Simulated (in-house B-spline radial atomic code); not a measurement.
Ionising Es+ with different functionals

Computed with a radial B-spline atomic code at the basis-set limit: four-component Dirac-Coulomb Hamiltonian, Fermi nucleus of rms radius 5.85048 fm, spin-restricted, spherical fractional occupations for the functionals, and exact exchange of hybrids averaged over the configuration. The ionisation energy is the difference of two self-consistent energies, [Rn] 5f11 7s1 → [Rn] 5f11, without Breit or QED terms; ε is the level of the shell that loses the electron (mean over j).

```tsv
method	rung	ΔSCF (eV)	-ε(7s) (eV)
B3LYP	global hybrid	?	?
PBE0	global hybrid	12.28	10.10
HSE06	range-separated hybrid	12.30	9.74
LC-wPBE	range-separated hybrid	?	?
```

Task: What does LC-wPBE give?

Result: ΔSCF 12.09 eV, and -ε(7s) = 12.01 eV.

Task: What does B3LYP give?

Result: ΔSCF 12.61 eV, and -ε(7s) = 10.19 eV.

Task: Among the functionals, which spreads more, the ΔSCF values or the orbital energies?

Result: The orbital energies: ΔSCF values span about 0.52 eV and the orbital energies 2.27 eV; here energy differences depend much less on the functional than eigenvalues do.

Task: How do they compare with the NIST value?

Result: NIST lists 12.2 eV ± 0.4 (semi-empirical, ground level to ground level). Errors run from -0.11 to +0.41 eV; all lie within about twice that uncertainty, so the table can't rank the methods.

Timing: 4 timed runs behind this took 3.7 to 21 s of wall time each, on one thread (processor not recorded).
